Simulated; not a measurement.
`[BH2][GeH]([CH3])[OH]` → `[CH3][GeH]` + `BO`  (germylene formation by 1,1-elimination)

Gas-phase electronic energies from the program, PBE0-D4/def2-TZVP geometries. CCSD(T)/CBS adds triple-zeta CCSD(T) − MP2 to the extrapolated MP2 energy (def2 sets, frozen cores). This one scheme is used for every species. DFT in def2-TZVPP. B3LYP here is the variant with VWN-RPA as its local correlation; programs differ in this. For Ge outer-core shells are correlated without core-valence functions, which leaves a few kJ/mol of doubt a bond. Scalar relativity is left out up to krypton. One conformer a species, not always the lowest.

```tsv
level	ΔE (kcal/mol)	difference from CCSD(T)/CBS
PBE-D4	5.9	-2.4
r2SCAN-D4	9.9	1.6
PBE0-D4	8.6	0.3
B3LYP-D4	3.2	-5.1
ωB97X-V	9.7	1.4
ωB97M-V	4.9	-3.4
B2PLYP	5.0	-3.3
PBE	4.2	-4.1
r2SCAN	9.4	1.1
PBE0	7.1	-1.2
B3LYP	0.4	-7.9
HF/def2-TZVPP	3.3	-5.0
MP2/def2-TZVPP	12.1	3.8
SCS-MP2/def2-TZVPP	9.7	1.4
CCSD/def2-TZVPP	8.9	0.6
CCSD(T)/def2-TZVPP	9.5	1.2
HF/def2-QZVPP	2.9	-5.4
MP2/def2-QZVPP	11.3	3.0
SCS-MP2/def2-QZVPP	9.0	0.7
HF/CBS(def2)	2.9	-5.4
MP2/CBS(def2)	10.9	2.6
CCSD/CBS(def2)	7.7	-0.6
CCSD(T)/CBS	8.3	0
```

Largest T1 diagnostic among the species: 0.014.

From PBE to PBE0 (25 % exact exchange), in def2-TZVPP and without D4, ΔE moves by +2.9 kcal/mol. In def2-TZVPP, CCSD(T) changes the Hartree–Fock value by +6.2 kcal/mol (the triples alone add +0.6 kcal/mol) and MP2 changes it by +8.8 kcal/mol.

CCSD(T)/CBS has its own doubt, a few kJ/mol and more with outer-core shells, so smaller differences from it don't rank the levels.

Wall-clock times of runs on species here (5 to 11 atoms): PBE-D4/def2-TZVPP single point (3 runs), 0.75 to 3.6 s each on 2 to 4 threads; CCSD(T)/def2-QZVPP single point (2 runs), 9 to 37 s each on 2 threads, plus one NVIDIA H100 GPU for one of the runs. They ran on AMD EPYC 7R13 or Arm Neoverse V2 (where recorded). Some hosts and some GPUs were shared, so the times are rough. The program was a development build.
